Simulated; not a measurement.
The numbers below are computed, except where a source is named.
Polarisability of the seaborgium ion Sg3+, [Rn] 5f14 6d3, at imaginary frequency. Code: a radial shooting solver on a logarithmic mesh with Libxc functionals. Model: non-relativistic Kohn-Sham, LDA (Slater exchange, Perdew-Wang correlation), spin-polarised, spherical densities, point nucleus; open shells are filled with parallel spins first (spin-orbit coupling, left out, can overturn this in heavy ions); relativity is left out, which matters for an element this heavy. Response by self-consistent Sternheimer equations with the Hartree and adiabatic LDA kernel.

w (hartree)  alpha1(iw) (bohr^3)
0.00266                    9.005
0.0143                     9.001
0.0360                     8.983
0.0697                     8.923
0.118                      8.778
0.186                      8.481
0.280                      7.954
0.413                      7.150
0.605                      6.079
0.892                      4.812
1.35                       3.459
2.12                       2.191
3.59                       1.179
6.94                      0.4892
17.5                      0.1172

Static values: alpha1 = 9.005 bohr^3 (1.334 angstrom^3; uncoupled 14.11). C6 = 62.60, triple-dipole C9 = 378.7 atomic units. One-pole (London) frequency 4 C6 / (3 alpha1^2) = 1.029 hartree, against 1.161 for minus the highest occupied eigenvalue. The dipole shielding factor is 0.972, as the force sum rule N/Z = 0.972 demands.

Cost: the run behind this took 1.9 s of wall time on one thread (processor not recorded).
